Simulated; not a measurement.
One change: `[SiH3]CC([SiH3])Cl` becomes `[SiH3]C(Cl)Cl`.

PBE0-D4/def2-TZVP geometries, multiplicity 1. Each molecule was computed in one conformer, which needn't be the lowest.

```csv
property,`[SiH3]CC([SiH3])Cl`
HOMO energy (PBE0/def2-TZVPP) / eV,-8.06
size of the dipole moment (PBE/def2-TZVPP) / D,1.21
HOMO energy (B3LYP/def2-TZVPP) / eV,-7.83
HOMO–LUMO gap (B3LYP/def2-TZVPP) / eV,7.46
LUMO energy (PBE0/def2-TZVPP) / eV,-0.17
HOMO–LUMO gap (PBE0/def2-TZVPP) / eV,7.89
```

(1) Give the same properties after the change, and the shifts. (Best estimate.)

Results:

(1) The program gave:
```
                                      property  `[SiH3]C(Cl)Cl`  shift
            HOMO energy (PBE0/def2-TZVPP) / eV            -8.21  -0.15
size of the dipole moment (PBE/def2-TZVPP) / D             1.43   0.22
           HOMO energy (B3LYP/def2-TZVPP) / eV            -7.98  -0.15
         HOMO–LUMO gap (B3LYP/def2-TZVPP) / eV             7.26  -0.20
            LUMO energy (PBE0/def2-TZVPP) / eV            -0.48  -0.31
          HOMO–LUMO gap (PBE0/def2-TZVPP) / eV             7.73  -0.16
```

With PBE0 the HOMO falls by 0.15 eV and the LUMO falls by 0.31 eV, so the gap narrows by about 0.16 eV. PBE moves the HOMO by -0.12 eV and ωB97M-V by -0.15 eV. Dipoles are sizes alone; their direction can turn.

B3LYP here is the variant with VWN-RPA as its local correlation; programs differ in this.

Positive LUMOs are unbound, so they and the gaps depend on the basis.

Wall times of runs on species here (8 to 14 atoms): PBE0-D4/def2-TZVPP single point (2 runs), 1.8 to 2.6 s each on 2 threads, plus one NVIDIA H100 GPU for one of the runs; PBE0-D4/def2-TZVP vibrational analysis, 85 s on 2 threads. They ran on AMD EPYC 7R13 or Intel Xeon 6975P-C. The hosts and some GPUs were shared with other jobs. The program was a development build.
